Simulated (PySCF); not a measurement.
Compound: C6H9FOSi.
Geometry (PBE0-D3(BJ)/def2-SVP, Å), atoms numbered from 1 in this order:
```
atom  x, y, z in Å
C1    -2.101    1.273   -0.053
Si2   -1.106   -0.198    0.555
C3    -1.571   -1.783   -0.333
C4     0.717    0.113    0.258
O5     1.321    1.197    0.836
C6     2.612    1.222    0.476
C7     2.912    0.173   -0.343
C8     1.683   -0.530   -0.473
F9     1.507   -1.630   -1.188
H10   -3.171    1.144    0.174
H11   -1.990    1.396   -1.142
H12   -1.758    2.200    0.432
H13   -1.315   -0.346    2.031
H14   -2.643   -1.995   -0.202
H15   -1.364   -1.704   -1.411
H16   -1.000   -2.638    0.058
H17    3.209    2.041    0.870
H18    3.869   -0.073   -0.796
```

Theory: PBE0-D3(BJ)/def2-SVP geometry optimisation, gas phase (PySCF).

Take the most abundant isotopes and a rigid rotor. The values belong to one conformer with, in the numbering `[CH3:1][SiH:2]([CH3:3])[c:4]1[o:5][cH:6][cH:7][c:8]1[F:9]`, C1–Si2–C4–O5 60°.

Task: What are A, B and C (GHz)?

Result: Ia = 238.69, Ib = 471.32, Ic = 653.79 u·Å²; 505379 MHz·u·Å²/I gives 2117, 1072 and 773.0 MHz, that is A = 2.1173, B = 1.0723, C = 0.7730 GHz.

Task: What kind of rotor is it?

Result: An asymmetric top. Ray's parameter κ = (2B − A − C)/(A − C) = -0.555; −1 is the prolate and +1 the oblate limit.

Task: Is it planar, by Δ = Ic − Ia − Ib?

Result: Not planar: Δ = Ic − Ia − Ib = -56.22 u·Å². For a rigid frame Δ = −2 Σ m c², so Σ m c² = 28.11 u·Å² lies off the ab plane: 9.87 from hydrogen and 18.24 from heavier atoms. The atom farthest from that plane is 1.91 Å away.

Task: Give the other two planar moments, Paa and Pbb, and the rms extents of the mass along the axes.

Result: Paa = Σ m a² = (Ib + Ic − Ia)/2 = 443.21 and Pbb = Σ m b² = (Ia + Ic − Ib)/2 = 210.58 u·Å². With the mass M = 144.04 u, the rms extents √(P/M) along a, b and c are 1.75, 1.21, 0.44 Å.

Task: Which types of transition are allowed, and where do some lines up to J = 2 fall?

Result: The dipole components are |μa| = 0.40 D, |μb| = 0.50 D, |μc| = 0.53 D. The squared components, which scale the intensities, stand as 0.59 : 0.90 : 1.00 (a : b : c). Some lines, for components of 0.1 D or more:

```csv
type,branch,"J(Ka,Kc)",MHz,lower level (cm⁻¹)
c,Q,"2(1,2) ← 2(0,2)",801,0.183
a,Q,"2(1,1) ← 2(1,2)",898,0.210
c,Q,"1(1,1) ← 1(0,1)",1045,0.062
b,Q,"1(1,0) ← 1(0,1)",1344,0.062
b,Q,"2(1,1) ← 2(0,2)",1699,0.183
a,R,"1(0,1) ← 0(0,0)",1845,0.000
b,R,"2(0,2) ← 1(1,1)",2590,0.096
b,R,"1(1,1) ← 0(0,0)",2890,0.000
c,Q,"2(2,1) ← 2(1,1)",3135,0.239
c,R,"1(1,0) ← 0(0,0)",3190,0.000
b,Q,"2(2,0) ← 2(1,1)",3191,0.239
a,R,"2(1,2) ← 1(1,1)",3391,0.096
a,R,"2(0,2) ← 1(0,1)",3635,0.062
a,R,"2(1,1) ← 1(1,0)",3990,0.106
b,Q,"2(2,1) ← 2(1,2)",4033,0.210
b,R,"2(1,2) ← 1(0,1)",4436,0.062
c,R,"2(1,1) ← 1(0,1)",5334,0.062
b,R,"2(2,1) ← 1(1,0)",7125,0.106
c,R,"2(2,0) ← 1(1,0)",7180,0.106
c,R,"2(2,1) ← 1(1,1)",7424,0.096
b,R,"2(2,0) ← 1(1,1)",7480,0.096
```

PBE0-D3(BJ)/def2-SVP frequencies: not computed here. Zero-point vibration and centrifugal distortion are left out. A rigid rotor knows nothing of internal rotation, which can split or shift real lines.

Hardware: Arm Neoverse N1, one thread, no GPU, shared host with 64 logical CPUs at a one-minute load of 59. Cost: 3.1 min, 0.73 GiB resident at most. This is the geometry optimisation.
